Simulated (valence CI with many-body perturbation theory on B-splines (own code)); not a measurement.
**Level structure of Rn37+**

Level of theory: configuration interaction combined with many-body perturbation theory (CI+MBPT): three valence electrons over a frozen Dirac-Fock core [Kr] 4d10, radial functions for each j: 8 s, 8 p, 9 d, 9 f, 6 g, 3 h, 2 i, with the one-electron correlation potential Σ1 (screened to all orders), the two-electron term Σ2, the three-electron term Σ3, Breit, model QED; selected single and double excitations, second order for the rest, scaled by the run's own slope (own B-spline code, finite nucleus).

No measured spectrum was set against this ion. As an estimate, large intervals hold to a few tenths of a per cent, small ones and those within an open d or f shell to about a per cent. Core correlation moves these levels by up to 7500 cm⁻¹, and in measured spectra 5 to 20 % of such shifts remained as error; rates that hang on mixing are uncertain with them. The list stops below the first excitations out of the core. Only levels of the ground parity were solved; by the run's estimate the other parity begins above the list, which can be wrong where configurations are misplaced.

Levels 1 to 41 of 41, with energies above the lowest level, (4f5/2^3) J=9/2. "Leading %" is the weight of the configuration and term that name the level; weights of strongly mixed levels are sums over their largest components and can fall short. In the jj column 3d3/2^4 stands for four electrons in 3d with j = 3/2. Lifetimes count E1, E2, E3, M1 and M2 decay at the calculated energies, and are blank where another channel may lead or the interval is too uncertain; long ones can be off by a factor of two.

| No. | Configuration | Term | J | E (cm⁻¹) | Leading % | Second component | g | Lifetime | Leading jj |
| --- | --- | --- | --- | --- | --- | --- | --- | --- | --- |
| 1 | 4f³ | ⁴I° | 9/2 | 0 | 69 | 27 % 4f³ ²H° | 0.790 |  | 4f5/2^3 (94 %) |
| 2 | 4f³ | ⁴F° | 3/2 | 49824 | 43 | 38 % 4f³ ²D° | 0.746 |  | 4f5/2^3 (93 %) |
| 3 | 4f³ | ⁴I° | 11/2 | 64703 | 90 | 9 % 4f³ ²H° | 0.973 | 113 μs | 4f5/2^2 4f7/2 (97 %) |
| 4 | 4f³ | ⁴G° | 5/2 | 78913 | 48 | 25 % 4f³ ²F° | 0.782 | 13.2 ms | 4f5/2^3 (87 %) |
| 5 | 4f³ | ²G° | 9/2 | 93776 | 35 | 23 % 4f³ ⁴I° | 1.002 | 147 μs | 4f5/2^2 4f7/2 (93 %) |
| 6 | 4f³ | ⁴I° | 13/2 | 102770 | 62 | 33 % 4f³ ²K° | 1.044 | 655 μs | 4f5/2^2 4f7/2 (75 %) |
| 7 | 4f³ | ⁴F° | 5/2 | 110400 | 63 | 21 % 4f³ ⁴G° | 0.952 | 239 μs | 4f5/2^2 4f7/2 (95 %) |
| 8 | 4f³ | ⁴S° | 3/2 | 111880 | 44 | 27 % 4f³ ²P° | 1.368 | 261 μs | 4f5/2^2 4f7/2 (96 %) |
| 9 | 4f³ | ²G° | 7/2 | 113170 | 52 | 31 % 4f³ ⁴F° | 1.010 | 684 μs | 4f5/2^2 4f7/2 (97 %) |
| 10 | 4f³ | ²K° | 15/2 | 127930 | 43 | 33 % 4f³ ⁴I° | 1.077 | 4.08 ms | 4f5/2^2 4f7/2 (76 %) |
| 11 | 4f³ | ⁴G° | 7/2 | 132460 | 66 | 23 % 4f³ ⁴F° | 1.057 | 198 μs | 4f5/2^2 4f7/2 (92 %) |
| 12 | 4f³ | ²H° | 11/2 | 151090 | 43 | 32 % 4f³ ²I° | 1.071 | 567 μs | 4f5/2^2 4f7/2 (83 %) |
| 13 | 4f³ | ⁴D° | 1/2 | 151280 | 56 | 44 % 4f³ ²P° | 0.289 | 190 μs | 4f5/2^2 4f7/2 (97 %) |
| 14 | 4f³ | ⁴D° | 3/2 | 152210 | 42 | 32 % 4f³ ²D° | 1.080 | 326 μs | 4f5/2^2 4f7/2 (85 %) |
| 15 | 4f³ | ⁴D° | 5/2 | 154090 | 40 | 35 % 4f³ ²D° | 1.137 | 162 μs | 4f5/2^2 4f7/2 (92 %) |
| 16 | 4f³ | ⁴F° | 9/2 | 158050 | 36 | 25 % 4f³ ²H° | 1.139 | 392 μs | 4f5/2^2 4f7/2 (56 %) |
| 17 | 4f³ | ²K° | 13/2 | 158520 | 57 | 38 % 4f³ ⁴I° | 1.002 | 66.7 μs | 4f5/2 4f7/2^2 (77 %) |
| 18 | 4f³ | ⁴G° | 9/2 | 180310 | 41 | 36 % 4f³ ²H° | 1.074 | 76.8 μs | 4f5/2 4f7/2^2 (86 %) |
| 19 | 4f³ | ²L° | 15/2 | 183890 | 52 | 48 % 4f³ ⁴I° | 1.061 | 133 μs | 4f5/2 4f7/2^2 (58 %) |
| 20 | 4f³ | ²G° | 7/2 | 184440 | 45 | 43 % 4f³ ⁴F° | 1.051 | 86.6 μs | 4f5/2 4f7/2^2 (96 %) |
| 21 | 4f³ | ²H° | 11/2 | 189100 | 74 | 15 % 4f³ ²I° | 1.060 | 135 μs | 4f5/2 4f7/2^2 (77 %) |
| 22 | 4f³ | ²D° | 3/2 | 195250 | 34 | 29 % 4f³ ⁴S° | 1.227 | 84.4 μs | 4f5/2 4f7/2^2 (89 %) |
| 23 | 4f³ | ²D° | 5/2 | 208160 | 73 | 16 % 4f³ ⁴F° | 1.180 | 114 μs | 4f5/2 4f7/2^2 (95 %) |
| 24 | 4f³ | ²H° | 9/2 | 215820 | 56 | 19 % 4f³ ⁴G° | 1.040 | 99.7 μs | 4f5/2 4f7/2^2 (78 %) |
| 25 | 4f³ | ⁴G° | 11/2 | 219150 | 48 | 34 % 4f³ ²I° | 1.117 | 146 μs | 4f5/2 4f7/2^2 (91 %) |
| 26 | 4f³ | ⁴D° | 7/2 | 221170 | 80 | 12 % 4f³ ²F° | 1.351 | 209 μs | 4f5/2 4f7/2^2 (56 %) |
| 27 | 4f³ | ²P° | 1/2 | 221880 | 56 | 44 % 4f³ ⁴D° | 0.364 | 140 μs | 4f5/2 4f7/2^2 (97 %) |
| 28 | 4f³ | ²I° | 13/2 | 228910 | 90 | 10 % 4f³ ²K° | 1.058 | 200 μs | 4f5/2 4f7/2^2 (98 %) |
| 29 | 4f³ | ²L° | 17/2 | 234940 | 100 |  | 1.054 | 222 μs | 4f5/2 4f7/2^2 (100 %) |
| 30 | 4f³ | ²D° | 3/2 | 235020 | 47 | 34 % 4f³ ⁴D° | 1.011 | 61.5 μs | 4f5/2 4f7/2^2 (92 %) |
| 31 | 4f³ | ²F° | 5/2 | 247170 | 51 | 32 % 4f³ ⁴D° | 1.005 | 44.7 μs | 4f5/2 4f7/2^2 (96 %) |
| 32 | 4f³ | ²K° | 15/2 | 255910 | 56 | 25 % 4f³ ²L° | 1.056 | 59.1 μs | 4f7/2^3 (78 %) |
| 33 | 4f³ | ²G° | 9/2 | 259970 | 62 | 17 % 4f³ ⁴F° | 1.121 | 66.9 μs | 4f7/2^3 (74 %) |
| 34 | 4f³ | ²F° | 7/2 | 284120 | 52 | 42 % 4f³ ²G° | 1.034 | 132 μs | 4f5/2^2 4f7/2 (50 %) |
| 35 | 4f³ | ²F° | 7/2 | 287890 | 50 | 37 % 4f³ ²G° | 1.070 | 106 μs | 4f5/2 4f7/2^2 (84 %) |
| 36 | 4f³ | ²D° | 3/2 | 290780 | 48 | 34 % 4f³ ²P° | 1.073 | 51.3 μs | 4f7/2^3 (94 %) |
| 37 | 4f³ | ²H° | 11/2 | 292340 | 56 | 24 % 4f³ ⁴G° | 1.098 | 53.9 μs | 4f7/2^3 (87 %) |
| 38 | 4f³ | ²G° | 9/2 | 293080 | 75 | 21 % 4f³ ²H° | 1.073 | 97.6 μs | 4f5/2 4f7/2^2 (71 %) |
| 39 | 4f³ | ²D° | 5/2 | 311780 | 60 | 23 % 4f³ ²F° | 1.124 | 53.7 μs | 4f7/2^3 (70 %) |
| 40 | 4f³ | ²F° | 5/2 | 393020 | 95 |  | 0.872 |  | 4f5/2 4f7/2^2 (72 %) |
| 41 | 4f³ | ²F° | 7/2 | 393130 | 74 | 18 % 4f³ ²G° | 1.108 | 29.6 μs | 4f7/2^3 (73 %) |

Where two levels of one J and parity lie close, their mixing, g and order are uncertain.

The ionisation energy to 4f² ³H4 of the next ion comes out as 1577.2 eV (NIST: 1590 ± 70 eV (theoretical)). All 41 levels together are meant to be complete up to 1741300 cm⁻¹.

The calculation behind this needed 80 s of wall time on one thread of Intel Xeon at 2.3 GHz. The host was shared, so the time is rough.
